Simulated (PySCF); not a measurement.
Screening by computed properties: pick the candidate that meets the target.

Each SMILES stands for a single optimised conformer of the isolated species, non-relativistic unless stated. Electronic properties by PySCF.

The conformers computed, where there is a choice (atom-mapped SMILES and torsion angles):
- `[CH3:1][C:2](=[O:3])[O:4][C@H:5]([CH3:6])[CH:7]=[O:8]`: C1–C2–O4–C5 -175°, C2–O4–C5–C6 -167°, O4–C5–C7–O8 5°
- `[CH2:1]=[C:2]=[C:3]=[CH:4][C:5](=[CH2:6])[F:7]`: C3–C4–C5–C6 180°

(1) Wanted: lowest singlet excitation between 5 eV and 6 eV (TDDFT PBE0/def2-SVPD) and electronic spatial extent ⟨r²⟩ about the centre of nuclear charge below 980 bohr² (PBE0/def2-SVPD), at GFN2-xTB geometries. Which candidate meets both?
A. `CC(=O)O[C@H](C)C=O`
B. `C#C[C@]1(F)[C@@H]2C[C@@H]21`
C. `CC#C[C@@H](C#C)F`
D. `C=C=C=CC(=C)F`

Answers

(1) C. Computed values:
```csv
species,lowest singlet excitation,electronic spatial extent ⟨r²⟩ about the centre of nuclear charge
C=C=C=CC(=C)F,3.91 eV,987 bohr²
CC(=O)O[C@H](C)C=O,4.37 eV,1002 bohr²
CC#C[C@@H](C#C)F,5.76 eV,973 bohr²
C#C[C@]1(F)[C@@H]2C[C@@H]21,6.07 eV,654 bohr²
```

Time and hardware: 4 timed runs behind this (TDDFT PBE0/def2-SVPD; inputs of 12 to 16 atoms) took 42 to 59 s of wall time each, on one thread of Arm Neoverse N1 or Arm Neoverse V1. The hosts were shared with other jobs, which can slow a run.
